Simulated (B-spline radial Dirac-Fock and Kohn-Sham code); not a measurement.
**Photoionisation of bohrium ions at Cr Kα (5414.7 eV)**

The computed values come from an atomic code on a B-spline grid: independent-particle photoionisation in a Dirac-Hartree-Slater potential with a Latter tail, all multipoles, thresholds from Dirac-Fock ΔSCF. Cross sections in kb; a dash marks an empty subshell or a threshold above the photon energy.

| ion | configuration | total | 4d3/2 | 5s | 6s | 6p3/2 | 7s |
| --- | --- | --- | --- | --- | --- | --- | --- |
| Bh | [Rn] 5f14 6d5 7s2 | 145.1 | 23.1 | 1.77 | 0.414 | 0.955 | 0.0498 |
| Bh⁺ | [Rn] 5f14 6d4 7s2 | 145.1 | 23.1 | 1.77 | 0.415 | 0.968 | 0.0589 |
| Bh³⁺ | [Rn] 5f14 6d4 | 145.1 | 23.1 | 1.77 | 0.415 | 0.983 | – |
